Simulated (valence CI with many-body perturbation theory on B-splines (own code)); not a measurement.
## Md30+ in brief

Calculated by relativistic CI+MBPT: three valence electrons over a frozen Dirac-Fock core [Xe] 4f14, radial functions for each j: 9 s, 9 p, 10 d, 8 f, 5 g, 3 h, 1 i, with the one-electron correlation potential Σ1, the two-electron term Σ2, the three-electron term Σ3, Breit, model QED; selected CI, second order for the rest (own B-spline code, finite nucleus).

No measured spectrum was set against this ion. As an estimate, large intervals hold to a few tenths of a per cent, small ones and those within an open d or f shell to about a per cent. Only levels of the ground parity were solved; by the run's estimate the other parity begins above the list, which can be wrong where configurations are misplaced.

Levels are named by their leading jj configuration (3d3/2^4 stands for four electrons in 3d with j = 3/2), which in mixed levels can hold well under half, so a name can repeat and another be missing.

Rates and lifetimes use the calculated energies. Strong lines usually hold to 10 to 20 %, long lifetimes can be off by a factor of two.

What is the ground level?

(5d3/2^3) J=3/2, composition 44 % 5d3 4F + 40 % 5d3 2D + 11 % 5d3 2P, g = 0.733.

How well does LS coupling describe the low levels?

Among the lowest 19 levels the leading LS term, summed over configurations, holds 57 % on average. For single configurations the figures are 57 % in LS and 99 % in jj coupling. Terms mix most in the J = 3/2 level at 19.798 eV, where the leading one holds 38 %.

What is the ionisation energy?

921.77 eV; NIST lists 920 ± 4 eV (theoretical).

Time and hardware: the calculation behind this took 56 s of wall time on one thread of Intel Xeon 6975P-C (Granite Rapids). The host was shared with other jobs.
